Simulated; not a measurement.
Born–Oppenheimer molecular dynamics of Cl$_{2}$H$_{3}$NSi (7 atoms, charge 0, multiplicity 1). It starts from a relaxed structure.

Method: RHF/def2-SVP.

| Item | Value |
| --- | --- |
| ensemble | NVT, Nosé–Hoover chain |
| time step | 0.25 fs |
| steps asked | 250 |
| set temperature | 300 K |
| thermostat | time constant 100 fs, chain length 3 (defaults) |
| seed | 960831 |

First frame:

```xyz
7
Properties=species:S:1:pos:R:3
Si -0.003 -0.013 0.064
N 0.057 -0.093 1.756
H -0.757 -0.305 2.299
H 0.745 0.409 2.283
Cl 1.936 -0.003 -0.630
Cl -0.917 1.698 -0.666
H -0.743 -1.146 -0.490
```

Q: What does the run give?

A: The run went to its last step.

* steps done: 250
* time covered: 62.5 fs
* mean temperature over the second half: 162 K
* spread of the potential energy over the second half: 3.6 meV per atom
* mean potential energy of the second half above the start: 14.3 meV per atom

The conserved energy stayed within 0.029 meV per atom of its start (net change 0.018 meV per atom), so the integration is sound. The mean temperature of the second half is 46 % below the set value. A run of 0.062 ps of so small a system gives no equilibrium averages.

Q: What happens to the structure?

A: The same pairs are bonded in the first frame and the last. Pairs count as bonded within 1.25 times the sum of covalent radii (0.12 Å more for H–H). The details hang on the random start.

Q: How do temperature and energy run in time?

A: 
```
time (fs)  T (K)  potential energy less start (eV)  conserved less start (meV/atom)
        0    300                             0.000                             0.00
        3    219                             0.053                             0.02
        6    154                             0.095                             0.02
        9     89                             0.137                             0.02
       12    129                             0.111                             0.01
       15    185                             0.076                             0.02
       18    224                             0.051                             0.01
       21    178                             0.081                             0.01
       24     72                             0.150                             0.03
       27     78                             0.146                             0.01
       30     81                             0.145                             0.02
       33    174                             0.085                             0.01
       36    164                             0.093                             0.02
       39    158                             0.098                             0.01
       42    137                             0.113                             0.01
       45     78                             0.152                             0.03
       48    164                             0.098                             0.01
       51    185                             0.086                             0.02
       54    236                             0.055                             0.01
       57    195                             0.084                             0.02
       60    151                             0.115                             0.01
```

Run time: 6.3 min on 1 thread of Intel(R) Xeon(R) Platinum 8259CL CPU @ 2.50GHz (Skylake/Cascade Lake), with other jobs on the host, peak memory 0.17 GiB.
